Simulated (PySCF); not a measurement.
One of the candidates below gave these computed data.

All candidates are C5H11ClSi.

* Rotational structure: rotational constants A, B, C: 2.670, 0.971, 0.909 GHz [GFN2-xTB]
* Polarisability: 101.0 au [PBE0/def2-SVPD]
* UV, first state: lowest singlet excitation: 5.95 eV (208 nm, f = 0.170) [TDDFT PBE0/def2-SVPD]
* Dipole: 1.14 D [PBE0/def2-SVPD]
* Triplet: lowest triplet excitation (Tamm–Dancoff): 3.96 eV [TDA PBE0/def2-SVPD]

The electronic properties come from PySCF, for the isolated species, density fitting. Levels stand in brackets. Isolated species at its GFN2-xTB geometry (one conformer only).

Question: Which candidate is it?
A. `CC(C)[SiH2]/C=C/Cl`
B. `[SiH3]C/C=C/CCCl`
C. `C[C@@H]1CC[Si@@H]1CCl`
D. `CC(C)[SiH2]/C=C\Cl`

Answer: D. It is `CC(C)[SiH2]/C=C\Cl`. Numbering: `[CH3:1][CH:2]([CH3:3])[SiH2:4]/[CH:5]=[CH:6]\[Cl:7]`. Its formula, C5H11ClSi, gives 1 degree of unsaturation: 0 rings and 1 π bond in the structure found. S1 is mainly HOMO→LUMO (weight 0.90); the largest Löwdin shares of the orbital it empties are 0.24 on the alkene CH carbon, 0.23 on the vinyl chlorine, 0.22 on the vinylic C–Cl carbon and 0.10 on the sp3 carbon bound to silicon, of the orbital it fills 0.32 on the vinylic C–Cl carbon, 0.29 on the alkene CH carbon, 0.11 on the SiH2 silicon and 0.09 on the vinyl chlorine. The optimised geometry has point group C1 and is an asymmetric top.

The others, at the same levels:
- `C[C@@H]1CC[Si@@H]1CCl` fails: its computed lowest singlet excitation is 6.38 eV (194 nm, f = 0.025) (against 5.95 eV), lowest triplet excitation (Tamm–Dancoff) is 5.81 eV (against 3.96 eV) and static isotropic polarisability is 97.8 au (against 101.0 au).
- `[SiH3]C/C=C/CCCl` fails: its computed lowest singlet excitation is 6.29 eV (197 nm, f = 0.413) (against 5.95 eV), lowest triplet excitation (Tamm–Dancoff) is 4.18 eV (against 3.96 eV) and static isotropic polarisability is 107.0 au (against 101.0 au).
- `CC(C)[SiH2]/C=C/Cl` fails: its computed static isotropic polarisability is 104.1 au (against 101.0 au), rotational constant A is 3.084 GHz (against 2.670 GHz) and smallest rotational constant is 0.683 GHz (against 0.909 GHz).

Each candidate is one conformer, not necessarily the lowest. Dipoles, sizes and rotational constants follow the conformer. The torsions of the flexible species, by atom-mapped SMILES:
- `[CH3:1][CH:2]([CH3:3])[SiH2:4]/[CH:5]=[CH:6]\[Cl:7]`: C1–C2–Si4–C5 -178°, C2–Si4–C5–C6 -70°
- `[CH3:1][C@@H:2]1[CH2:3][CH2:4][Si@@H:5]1[CH2:6][Cl:7]`: C4–Si5–C6–Cl7 -174°
- `[SiH3:1][CH2:2]/[CH:3]=[CH:4]/[CH2:5][CH2:6][Cl:7]`: Si1–C2–C3–C4 108°, C3–C4–C5–C6 122°, C4–C5–C6–Cl7 -179°
- `[CH3:1][CH:2]([CH3:3])[SiH2:4]/[CH:5]=[CH:6]/[Cl:7]`: C1–C2–Si4–C5 60°, C2–Si4–C5–C6 101°

Cost: 4 timed runs behind this (TDDFT PBE0/def2-SVPD; inputs of 18 atoms) needed 35 to 88 s of wall time each, on one thread of various Arm Neoverse processors. The hosts were shared with other jobs, which can slow a run.
